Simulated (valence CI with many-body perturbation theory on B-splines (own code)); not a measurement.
**Rg6+: electric-dipole lines**

Computed by relativistic CI+MBPT: five valence electrons over a frozen Dirac-Fock core [Rn] 5f14, a basis of 7 s, 7 p, 8 d, 6 f, 4 g, 1 h functions for each j, with the one-electron correlation potential Σ1 (screened to all orders), the two-electron term Σ2, the three-electron term Σ3, Breit, model QED; selected single and double excitations, second order for the rest, scaled by the run's own slope (own B-spline code, finite nucleus).

No measured spectrum was set against this ion. As an estimate, terms of the open shell hold to 2 to 4 % of their energy, and close levels can change places; different configurations can be misplaced against each other by 1,000 to 8,000 cm⁻¹. Among the levels kept, up to 1600 cm⁻¹ of a level comes from second order outside the variational space, and about a tenth of that is noise between levels of different J, which matters for small intervals. The start configuration was taken from a lighter ion of the sequence.

Lines 51 to 100 of 556 in falling wavelength, among levels below 261290 cm⁻¹, chosen from the strongest by gf and those to the six lowest levels. Wavelengths and rates use the calculated energies, so an error of 2000 cm⁻¹ moves a line at 1164 Å by 2.3 % and its rate by three times that or more. Electric multipoles are in the length gauge, E1 and E2 with the static RPA response of the core. Weak lines are less certain than strong ones. Lines between different terms over intervals too small for the method are left out, as are lines whose strength nearly cancels. Where a level lies close to another of its J and parity, the split of strength between their lines is uncertain. The highest levels of a list are the least certain.

Levels are named by their leading jj configuration (3d3/2^4 stands for four electrons in 3d with j = 3/2), which in mixed levels can hold well under half, so a name can repeat and another be missing. Letters in brackets count levels of one name in rising energy.

```tsv
λ vac (Å)	Upper	Lower	A (s⁻¹)	log gf	Branch %
1164	(6d3/2^2 6d5/2 7s 7p1/2) J=7/2 [b]	(6d3/2 6d5/2^3 7s) J=7/2 [e]	1.65e+08	-0.57	1.8
1162	(6d3/2 6d5/2^3 7p1/2) J=13/2	(6d3/2 6d5/2^3 7s) J=11/2 [b]	4.69e+08	0.12	13.1
1161	(6d3/2 6d5/2^3 7p1/2) J=9/2 [c]	(6d3/2 6d5/2^3 7s) J=9/2 [c]	2.34e+08	-0.33	3.5
1161	(6d3/2 6d5/2^3 7p1/2) J=9/2 [b]	(6d3/2 6d5/2^3 7s) J=9/2 [b]	1.92e+08	-0.41	3.1
1161	(6d3/2^3 6d5/2 7p3/2) J=7/2 [a]	(6d3/2 6d5/2^3 7s) J=5/2 [c]	6.17e+07	-1.00	0.7
1160	(6d3/2^2 6d5/2^2 7p1/2) J=7/2 [c]	(6d3/2^2 6d5/2^2 7s) J=7/2 [c]	2.71e+08	-0.36	7.6
1160	(6d3/2 6d5/2^3 7p1/2) J=7/2 [a]	(6d3/2^2 6d5/2^2 7s) J=7/2 [e]	1.31e+08	-0.67	2.9
1160	(6d3/2^2 6d5/2^2 7p1/2) J=3/2 [a]	(6d3/2 6d5/2^4) J=5/2 [b]	1.71e+08	-0.86	8.2
1160	(6d3/2 6d5/2^3 7p1/2) J=7/2 [d]	(6d3/2 6d5/2^3 7s) J=7/2 [d]	8.38e+07	-0.87	0.9
1159	(6d3/2^2 6d5/2^2 7p1/2) J=5/2 [e]	(6d3/2^2 6d5/2^2 7s) J=3/2 [d]	2.31e+08	-0.55	4.7
1156	(6d3/2 6d5/2^3 7p1/2) J=3/2 [c]	(6d3/2 6d5/2^3 7s) J=3/2 [c]	1.66e+08	-0.88	2.3
1153	(6d3/2^2 6d5/2^2 7p1/2) J=9/2 [a]	(6d3/2^2 6d5/2^2 7s) J=11/2 [a]	9.93e+07	-0.70	4.8
1152	(6d3/2^2 6d5/2^2 7p1/2) J=9/2 [d]	(6d3/2 6d5/2^3 7s) J=7/2 [a]	1.30e+08	-0.59	2.9
1152	(6d3/2^2 6d5/2^2 7p1/2) J=7/2 [b]	(6d3/2^2 6d5/2^2 7s) J=7/2 [b]	1.59e+08	-0.60	4.1
1150	(6d3/2^2 6d5/2^2 7p1/2) J=9/2 [b]	(6d3/2^2 6d5/2^2 7s) J=9/2 [b]	2.06e+08	-0.39	5.7
1147	(6d3/2^2 6d5/2^2 7p1/2) J=7/2 [a]	(6d3/2 6d5/2^4) J=7/2 [b]	9.76e+07	-0.81	3.8
1147	(6d3/2^3 6d5/2 7p1/2) J=5/2 [b]	(6d3/2^3 6d5/2 7s) J=5/2 [b]	1.37e+08	-0.79	2.4
1147	(6d3/2^2 6d5/2^2 7p1/2) J=5/2 [a]	(6d3/2 6d5/2^4) J=5/2 [b]	1.27e+08	-0.82	6.5
1145	(6d3/2 6d5/2^3 7p1/2) J=7/2 [b]	(6d3/2 6d5/2^3 7s) J=7/2 [b]	1.16e+08	-0.74	2.3
1144	(6d3/2^2 6d5/2^2 7p1/2) J=5/2 [a]	(6d3/2^2 6d5/2^2 7s) J=7/2 [a]	2.07e+08	-0.61	10.6
1143	(6d3/2 6d5/2^3 7p1/2) J=5/2 [b]	(6d3/2 6d5/2^3 7s) J=5/2 [b]	1.78e+08	-0.68	3.7
1141	(6d3/2 6d5/2^3 7p1/2) J=3/2 [d]	(6d3/2 6d5/2^3 7s) J=5/2 [e]	3.28e+08	-0.59	5.4
1140	(6d3/2 6d5/2^3 7p1/2) J=7/2 [b]	(6d3/2 6d5/2^3 7s) J=5/2 [a]	2.92e+08	-0.34	5.8
1140	(6d3/2^2 6d5/2 7s 7p1/2) J=7/2 [c]	(6d3/2 6d5/2^3 7s) J=7/2 [e]	8.27e+07	-0.89	1.6
1137	(6d3/2^2 6d5/2^2 7p1/2) J=9/2 [c]	(6d3/2^2 6d5/2^2 7s) J=9/2 [c]	2.72e+08	-0.28	6.8
1137	(6d3/2^2 6d5/2^2 7p1/2) J=7/2 [d]	(6d3/2^2 6d5/2^2 7s) J=7/2 [d]	1.94e+08	-0.52	3.5
1136	(6d3/2^2 6d5/2 7s 7p1/2) J=7/2 [b]	(6d3/2^2 6d5/2 7s^2) J=5/2 [a]	7.55e+07	-0.93	0.8
1136	(6d3/2^3 6d5/2 7p1/2) J=7/2 [b]	(6d3/2^3 6d5/2 7s) J=7/2 [b]	1.89e+08	-0.53	4.1
1136	(6d3/2 6d5/2^3 7p1/2) J=1/2 [b]	(6d3/2 6d5/2^3 7s) J=1/2 [b]	5.95e+08	-0.64	12.3
1136	(6d3/2^2 6d5/2^2 7p1/2) J=11/2 [a]	(6d3/2^2 6d5/2^2 7s) J=13/2	1.08e+08	-0.60	5.5
1134	(6d3/2^3 6d5/2 7p3/2) J=7/2 [c]	(6d3/2 6d5/2^3 7s) J=7/2 [d]	1.16e+08	-0.75	0.8
1133	(6d3/2^2 6d5/2^2 7p1/2) J=5/2 [c]	(6d3/2^2 6d5/2^2 7s) J=5/2 [b]	9.37e+07	-0.97	2.5
1133	(6d3/2 6d5/2^3 7p1/2) J=9/2 [a]	(6d3/2^2 6d5/2^2 7s) J=7/2 [e]	9.23e+07	-0.75	2.5
1131	(6d3/2 6d5/2^3 7p1/2) J=9/2 [c]	(6d3/2 6d5/2^3 7s) J=7/2 [d]	9.13e+07	-0.76	1.4
1129	(6d3/2 6d5/2^3 7p1/2) J=5/2 [f]	(6d3/2 6d5/2^3 7s) J=5/2 [e]	1.45e+08	-0.78	2.7
1129	(6d3/2^3 6d5/2 7p1/2) J=5/2 [a]	(6d3/2^3 6d5/2 7s) J=7/2 [a]	1.30e+08	-0.83	11.0
1128	(6d3/2^2 6d5/2^2 7p1/2) J=9/2 [a]	(6d3/2 6d5/2^4) J=7/2 [b]	7.47e+07	-0.85	3.6
1128	(6d3/2^2 6d5/2^2 7p1/2) J=5/2 [c]	(6d3/2^2 6d5/2^2 7s) J=5/2 [a]	1.85e+08	-0.67	5.0
1126	(6d3/2^2 6d5/2^2 7p1/2) J=1/2 [a]	(6d3/2^2 6d5/2^2 7s) J=1/2 [a]	6.73e+08	-0.59	28.0
1126	(6d3/2 6d5/2^3 7p1/2) J=3/2 [a]	(6d3/2 6d5/2^3 7s) J=1/2 [a]	2.15e+08	-0.79	6.0
1124	(6d3/2^3 6d5/2 7p1/2) J=1/2	(6d3/2^3 6d5/2 7s) J=3/2 [a]	5.20e+08	-0.71	46.3
1123	(6d3/2 6d5/2^3 7p1/2) J=1/2 [d]	(6d3/2 6d5/2^3 7s) J=1/2 [c]	3.86e+08	-0.84	4.8
1123	(6d3/2^2 6d5/2^2 7p1/2) J=7/2 [a]	(6d3/2^2 6d5/2^2 7s) J=7/2 [a]	9.97e+07	-0.82	3.9
1121	(6d3/2 6d5/2^3 7p1/2) J=11/2 [b]	(6d3/2 6d5/2^3 7s) J=11/2 [b]	2.52e+08	-0.24	4.2
1119	(6d3/2 6d5/2^3 7p1/2) J=7/2 [c]	(6d3/2 6d5/2^3 7s) J=7/2 [c]	2.16e+08	-0.49	4.8
1117	(6d3/2 6d5/2^3 7p1/2) J=5/2 [b]	(6d3/2 6d5/2^3 7s) J=3/2 [a]	2.05e+08	-0.64	4.3
1116	(6d3/2 6d5/2^3 7p1/2) J=7/2 [a]	(6d3/2 6d5/2^3 7s) J=9/2 [a]	4.77e+08	-0.15	10.5
1115	(6d3/2^3 6d5/2 7p1/2) J=5/2 [b]	(6d3/2^3 6d5/2 7s) J=7/2 [b]	1.01e+08	-0.95	1.8
1115	(6d3/2 6d5/2^3 7p1/2) J=11/2 [b]	(6d3/2 6d5/2^3 7s) J=9/2 [b]	1.09e+08	-0.61	1.8
1115	(6d3/2^2 6d5/2^2 7p1/2) J=11/2 [b]	(6d3/2^2 6d5/2^2 7s) J=11/2 [b]	3.17e+08	-0.15	4.8
```

**Question.** How does gf follow from A for the line at 1159 Å?

**Answer.** gf = 1.4992 × (2J+1)_upper × A / σ², with σ = 86302 cm⁻¹ and 2J+1 = 6: gf = 0.279.

The calculation behind this took 16 min of wall time on one thread of Intel Xeon at 2.3 GHz. The host was shared with other jobs, which can slow a run.
